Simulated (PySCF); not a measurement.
Worked example: chemical shift, span and skew from a shielding tensor

Al(H)2(Cl)(HOMe) (CH₆AlClO), SMILES CO.[AlH2][Cl] (of its parts, which are bonded in the computed structure), neutral, multiplicity 1. Atoms are numbered in the order given.

```xyz
10

Al     1.0750     0.1468     0.3489
H      1.0718     0.5581     1.8879
H      2.2827     0.5417    -0.6111
Cl     0.0364    -1.6908    -0.0582
C     -1.6511     1.3934    -0.0963
O     -0.2627     1.3779    -0.4293
H     -1.8325     2.0083     0.7976
H     -1.9252     0.3504     0.1036
H     -2.2344     1.7661    -0.9493
H      0.0519     2.2271    -0.7626
```

Geometry: PBE0-D3(BJ)/def2-SVP.

GIAO shieldings from PBE/pcSseg-1 (PySCF), non-relativistic, no solvent. The symmetric part of the tensor of C5 has the principal values 91.9, 107.9, 179.7 ppm. The same nucleus in TMS has σ = 182.0 ppm at this level (PySCF, at its B3LYP-D3(BJ)/def2-TZVP geometry). Without spin–orbit terms, shifts of atoms bonded to Cl or Br come out too high.

Q: Work out the isotropic shielding, the ¹³C shift against TMS, the span and the skew.

A: 
σ(iso) = (σ11 + σ22 + σ33)/3 = 126.5 ppm. δ = σ(ref) − σ(iso) = 182.0 − (126.5) = 55.5 ppm.
Span Ω = σ33 − σ11 = 87.8 ppm. Skew κ = 3(σ(iso) − σ22)/Ω = 0.64. Tumbling in solution averages the tensor to δ; in a static solid the shielding alone would spread this spin-1/2 line over Ω.
